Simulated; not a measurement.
The numbers below are computed, except where a source is named.
Question: Rg0.75+, 110.25 electrons, occupied as [Rn] 5f14 6d9.25 7s1 (fractional occupations, a model configuration). Code: a radial shooting solver on a logarithmic mesh with Libxc functionals. Model: Dirac Kohn-Sham, PBE, spin-unpolarised, spherical densities, finite nucleus; open shells are shared between the two j in proportion to 2j + 1; Fermi nuclear charge, rms radius 6.05 fm (estimated from 0.836 A^(1/3) + 0.57 fm).

Spin-orbit splittings of the eigenvalues, e(l+1/2) - e(l-1/2), with zeta = 2 splitting/(2l+1) and mean radii in bohr:

shell  occ.  splitting (eV)  zeta (eV)  <r> j=l-1/2  <r> j=l+1/2
2p        6           10300       6866      0.03187      0.04508
3p        6            2484       1656       0.1003       0.1239
3d       10           429.5      171.8       0.1056       0.1120
4p        6               ?          ?       0.2284       0.2715
4d       10           115.0      45.98       0.2630       0.2745
4f       14           33.67      9.621       0.2539       0.2593
5p        6           199.7      133.2       0.4700       0.5552
5d       10           28.44      11.38       0.5888       0.6146
5f       14           5.824      1.664       0.7231       0.7409
6p        6           40.02      26.68        1.022        1.263
6d     9.25           2.893      1.157        1.708        1.853

Estimate the 4p splitting.

Answer: 704.5 eV (zeta = 469.7 eV).

The calculation behind this needed 0.16 s of wall time on one thread (processor not recorded).
